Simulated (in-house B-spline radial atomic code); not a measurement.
Radial electron density of the hassium ion Hs³⁺, [He] 2s2 (2p1/2)2 (2p3/2)3 3s2 3p6 3d10 4s2 4p6 4d10 4f14 5s2 5p6 5d10 5f14 6s2 6p6 6d5 7s1. Method: Dirac-Kohn-Sham LDA VWN5, spherical fractional occupations, Fermi nucleus of rms radius 5.96664 fm. Calculated with a B-spline radial code for spherical atoms.

Columns: r (bohr), 4πr²n(r) (electrons per bohr), bar.

```
0.000185    7.141 #
0.000232    9.865 ##
0.000292    13.49 ###
0.000366    18.09 ####
 0.00046    24.08 #####
0.000578    31.68 ######
0.000725    41.15 ########
 0.00091    52.88 ###########
 0.00114    66.97 ##############
 0.00143    83.67 #################
  0.0018    103.1 #####################
 0.00226    123.9 #########################
 0.00284    145.3 ##############################
 0.00356    164.7 ##################################
 0.00448    180.1 #####################################
 0.00562      188 ######################################
 0.00705    186.9 ######################################
 0.00886    177.3 ####################################
  0.0111    163.9 #################################
   0.014    154.5 ################################
  0.0175    157.7 ################################
   0.022    174.5 ####################################
  0.0276    193.6 ########################################
  0.0347    197.5 ########################################
  0.0435    181.6 #####################################
  0.0547      168 ##################################
  0.0686    184.5 ######################################
  0.0861    215.4 ############################################
   0.108    209.9 ###########################################
   0.136      167 ##################################
    0.17    153.2 ###############################
   0.214    171.4 ###################################
   0.269    148.5 ##############################
   0.337    92.08 ###################
   0.424    68.05 ##############
   0.532    68.88 ##############
   0.668    56.42 ############
   0.838    37.15 ########
    1.05    23.52 #####
    1.32    14.26 ###
    1.66     7.82 ##
    2.08    3.876 #
    2.61    1.589 
    3.28   0.4543 
    4.12  0.07608 
    5.17  0.00635 
    6.49 0.0002191 
    8.15 2.535e-06
```

On this grid the curve has 5 maxima, near 0.00562, 0.0347, 0.0861, 0.214, 0.532 bohr.

The 2p3/2 radial function P(r) = rR(r), positive near the nucleus, with its small component Q(r) (sign convention: Q ≈ (P' + κP/r)/2c):

| r (bohr) | P | Q |
| --- | --- | --- |
| 0.000366 | 0.006109 | -0.001249 |
| 0.000578 | 0.01399 | -0.002868 |
| 0.00091 | 0.03166 | -0.006488 |
| 0.00143 | 0.0707 | -0.01447 |
| 0.00226 | 0.1569 | -0.03205 |
| 0.00356 | 0.3378 | -0.06877 |
| 0.00562 | 0.7015 | -0.1422 |
| 0.00886 | 1.367 | -0.2753 |
| 0.014 | 2.423 | -0.4842 |
| 0.022 | 3.675 | -0.7268 |
| 0.0347 | 4.426 | -0.8639 |
| 0.0547 | 3.705 | -0.7117 |
| 0.0861 | 1.778 | -0.3348 |
| 0.136 | 0.3571 | -0.0657 |
| 0.214 | 0.01953 | -0.003501 |

The calculation behind this took 1.7 s of wall time on one thread (processor not recorded).
